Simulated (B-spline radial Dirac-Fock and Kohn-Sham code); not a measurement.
2s emission of Fr⁵⁺

System: Fr⁵⁺ in the configuration [Xe] 4f14 5d10 6s2 6p2.

Calculated with a B-spline atomic structure program, using independent-particle rates on relativistic LDA orbitals of the hole state (multipoles up to L = 3, Coulomb Auger matrix elements, transition energies from Dirac-Fock).

| line | multipole | energy (eV) | rate (s⁻¹) | share (%) |
| --- | --- | --- | --- | --- |
| L1-L2 | E1 | 739.7 | 3.96e+11 | 0.0142 |
| L1-L3 | E1 | 3615.0 | 1.15e+14 | 4.12 |
| Lβ4 (L1-M2) | E1 | 14318.4 | 9.57e+14 | 34.2 |
| Lβ3 (L1-M3) | E1 | 14977.1 | 9.47e+14 | 33.9 |
| L1-M4 | E2 | 15508.7 | 3.94e+13 | 1.41 |
| L1-M5 | E2 | 15643.9 | 5.89e+13 | 2.11 |
| Lγ2 (L1-N2) | E1 | 17631.7 | 2.52e+14 | 9.02 |
| Lγ3 (L1-N3) | E1 | 17799.7 | 2.78e+14 | 9.94 |
| L1-N4 | E2 | 18037.7 | 6.22e+12 | 0.223 |
| L1-N5 | E2 | 18068.9 | 9.94e+12 | 0.356 |
| L1-O2 | E1 | 18461.3 | 5.69e+13 | 2.04 |
| Lγ4 (L1-O3) | E1 | 18497.1 | 6.32e+13 | 2.26 |
| L1-O4 | E2 | 18581.5 | 1.00e+12 | 0.0358 |
| L1-O5 | E2 | 18586.6 | 1.61e+12 | 0.0577 |
| L1-P2 | E1 | 18636.6 | 3.72e+12 | 0.133 |
| L1-P3 | E1 | 18643.1 | 4.27e+12 | 0.153 |

The listed lines hold 100.0 % of the radiative rate. The radiative width is 1.84 eV in the length form and 1.85 eV in the velocity form; the two differ because the transition energies are not eigenvalue differences of the potential that gave the orbitals.
